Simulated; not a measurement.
Reactions of `CO[SiH2]O[SiH3]`.

Gas-phase electronic energies from the program, PBE0-D4/def2-TZVP geometries. CBS: MP2 limit from def2 TZ/QZ plus the TZ coupled-cluster correction, frozen cores. This one scheme is used for every species. DFT in def2-TZVPP. For Ge, Se outer-core shells are correlated without core-valence functions, which leaves a few kJ/mol of doubt a bond. Scalar relativity is left out up to krypton. Each species was taken in one conformer, which may not be the lowest.

```csv
reaction,ωB97X-V (eV),MP2/CBS(def2) (eV)
`CO[SiH2]O[SiH3]` + `CC(=O)O` → `CO[SiH2]OC(C)=O` + `O[SiH3]`,0.32,0.31
`CO[SiH2]O[SiH3]` + `[SH][GeH3]` → `CO[SiH2][S][GeH3]` + `O[SiH3]`,0.60,0.53
`CO[SiH2]O[SiH3]` + NH₃ → `CO[SiH2]N` + `O[SiH3]`,0.65,0.67
`CO[SiH2]O[SiH3]` + `C[SeH]` → `CO[SiH2][Se]C` + `O[SiH3]`,0.64,0.56
`CO[SiH2]O[SiH3]` + `O[SiH3]` → `[SiH3]O[SiH2]O[SiH3]` + CH₃OH,-0.16,-0.17
```

Problem. Give the CCSD(T)/CBS values in the same order. (An estimate is asked.)

Solution. The program gave: 0.31, 0.59, 0.68, 0.61, -0.18 eV.

Largest T1 diagnostic: 0.015, for `CC(=O)O`.

Wall-clock times of runs on species here: PBE0-D4/def2-TZVP vibrational analysis (8 runs), 7.5 s to 4.2 min each. They ran on 2 to 4 threads of AMD EPYC 7R13 or Arm Neoverse V1 (where recorded). Some shared hosts; development build.
